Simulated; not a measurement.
Gas-phase electronic energies from the program, PBE0-D4/def2-TZVP geometries. CCSD(T)/CBS adds triple-zeta CCSD(T) − MP2 to the extrapolated MP2 energy (def2 sets, frozen cores). DFT in def2-TZVPP. For Se outer-core shells are correlated without core-valence functions, which leaves a few kJ/mol of doubt a bond. Scalar relativity is left out up to krypton. Each species was taken in one conformer, which may not be the lowest.

Consider the formal exchange of groups at the Se–B bond: `CB(Cl)[SeH]` + `B1[SiH2]S1` → `[SeH][SiH]1BS1` + `CBCl`.

| level | ΔE (kJ/mol) |
| --- | --- |
| PBE0-D4 | 5.2 |
| ωB97X-V | 6.0 |
| PBE | 6.5 |
| BHLYP | 2.3 |
| CAM-B3LYP | 5.3 |
| HF/def2-TZVPP | -1.3 |
| MP2/def2-TZVPP | 9.0 |
| CCSD/def2-TZVPP | 8.3 |

**Question.** What does CCSD(T)/CBS give? (An estimate is asked.)

**Answer.** The calculation gave: +6.8 kJ/mol. The listed levels differ from it by -1.6, -0.8, -0.3, -4.5, -1.5, -8.1, 2.2, 1.5 kJ/mol.

**Question.** What do rigid-rotor, harmonic-oscillator terms from PBE0-D4/def2-TZVP frequencies (298.15 K, 1 bar) make of the CCSD(T)/CBS value? (Best estimate.)

**Answer.** The program gave: ΔZPE = +0.3 kJ/mol, ΔH = +8.7 kJ/mol, ΔS = 12 J/(mol·K), ΔG = +5.1 kJ/mol.

Largest T1 diagnostic among the species: 0.017.

In def2-TZVPP, CCSD(T) changes the Hartree–Fock value by +10.9 kJ/mol (the triples alone add +1.2 kJ/mol) and MP2 changes it by +10.4 kJ/mol. Leaving LDA and LC-ωPBE aside and taking each functional with its dispersion term where it has one, the values, not all of them listed here, spread over 8.5 kJ/mol, from BHLYP-D4 to B97M-V. LDA lies +6.8 kJ/mol from PBE without D4.

CCSD(T)/CBS has its own doubt, a few kJ/mol and more with outer-core shells, so smaller differences from it don't rank the levels.

Wall-clock times of runs on species here (6 to 8 atoms): LC-wPBE/def2-TZVPP single point (3 runs), 2 to 3.6 s each; PBE0-D4/def2-TZVPP single point (4 runs), 1.9 to 4.2 s each; wB97X-V/def2-TZVPP single point (4 runs), 5 to 12 s each; B97M-V/def2-TZVPP single point (4 runs), 4.8 to 14 s each; CCSD(T)/def2-TZVPP single point (4 runs), 13 to 96 s each; PBE0-D4/def2-TZVP vibrational analysis (4 runs), 49 s to 2.3 min each. They ran on 2 to 4 threads of Arm Neoverse V1 or Arm Neoverse V2 (where recorded). Some hosts were shared with other jobs. The program was a development build.
